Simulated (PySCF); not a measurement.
**How methods differ on the fine-structure interval of Md⁶⁶⁺**

Md⁶⁶⁺ [Ar] 3d10 4s2 4p5 [4p1/2^2 4p3/2^3, M_J = 3/2] → Md⁶⁶⁺ [Ar] 3d10 4s2 4p5 [4p1/2^1 4p3/2^4, M_J = 1/2], as a difference of total energies. Computed with PySCF 2.14 in an even-tempered Gaussian basis (15 s from 13 bohr⁻², ratio 2.8; 14 p from 17 bohr⁻², ratio 2.8; 9 d from 29 bohr⁻², ratio 2.8; 4 f from 71 bohr⁻², ratio 3), with the two-component X2C-1e Hamiltonian. Correlated levels: [Ne] frozen; the 74 highest virtual spinors dropped. "Screened" scales the spin-orbit matrix elements by Boettger's factors to mimic the two-electron term; Breit and QED terms are absent.

```csv
method,fine-structure interval (cm⁻¹)
GHF (screened spin-orbit),4091100
GMP2 (screened spin-orbit),4088700
GHF (bare spin-orbit),4196400
```
